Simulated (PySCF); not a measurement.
C7H8F2.
Z-matrix (Å and degrees, PBE0-D3(BJ)/def2-SVP geometry), rows numbered from 1:
```
F 
C   1  1.3554
F   2  1.3547  1  107.49
C   2  1.4914  1  110.26  3  -120.28
C   4  1.5427  2  120.83  1   -54.16
C   5  1.5181  4   85.61  2   152.49
C   6  1.5284  5  107.45  4    36.14
C   7  1.5179  6  107.46  5     0.05
C   7  1.5014  6   59.41  5   -81.90
H   2  1.1061  1  108.02  3   116.38
H   5  1.0993  4  110.83  2    41.63
H   5  1.1037  4  117.36  2   -86.31
H   6  1.0913  5  127.94  4  -165.51
H   7  1.0913  6  120.93  9  -118.02
H   8  1.1037  4  117.34  2    86.34
H   8  1.0994  4  110.86  2   -41.60
H   9  1.0887  4  133.29  2    -0.05
```

All values: wB97X-D/def2-SVPD (PySCF, non-relativistic), on one gas-phase PBE0-D3(BJ)/def2-SVP geometry that isn't relaxed in the solvent. The solvent is an IEF-PCM continuum (van der Waals radii × 1.2), and excitations are vertical TDDFT with non-equilibrium linear response and a frozen core. The model holds no explicit solvent molecules, cavitation or dispersion.

```json
{"run": "gas", "E − E(gas) (kcal/mol)": "0.00", "HOMO (eV)": "-9.44", "HOMO–LUMO gap (eV)": "11.85", "dipole (D)": "2.13", "lowest singlet (eV)": "7.75", "static polarisability (au)": "73.7"}
{"run": "P", "E − E(gas) (kcal/mol)": "-3.66", "HOMO (eV)": "-9.26", "HOMO–LUMO gap (eV)": "11.80", "dipole (D)": "2.66", "lowest singlet (eV)": "7.77", "static polarisability (au)": "100.1"}
{"run": "Q", "E − E(gas) (kcal/mol)": "-3.08", "HOMO (eV)": "-9.27", "HOMO–LUMO gap (eV)": "11.81", "dipole (D)": "2.56", "lowest singlet (eV)": "7.77", "static polarisability (au)": "95.1"}
```

**Question.** The runs were made in dichloromethane and water. Which run belongs to which solvent?

**Answer.** P = water, Q = dichloromethane. The dielectric constants are 8.93 (dichloromethane), 78.36 (water), and the energy falls further as ε rises. The optical constants n² used for the excitations are 2.03, 1.78 in the same order. In this model the ground state sees the solvent through ε alone.

**Question.** How constant is the ratio of the lowering to (ε − 1)/(2ε + 1)?

**Answer.** 
```tsv
solvent	(ε − 1)/(2ε + 1)	E − E(gas) (kcal/mol)	ratio (kcal/mol)	polarisation term (kcal/mol)
dichloromethane	0.420	-3.08	-7.3	-3.45
water	0.490	-3.66	-7.5	-4.19
```

The ratio changes by +1.6 % in size from dichloromethane to water. The polarisation term is half the interaction of the solute with the induced surface charges.

The pairwise dispersion term of wB97X-D wasn't added to the energies; at a given geometry it leaves orbitals and properties as they are.

Timing: 3 timed runs behind this (TDDFT wB97X-D/def2-SVPD; inputs of 17 atoms) needed 2.1 to 2.4 min of wall time each, on one thread (processor not recorded).
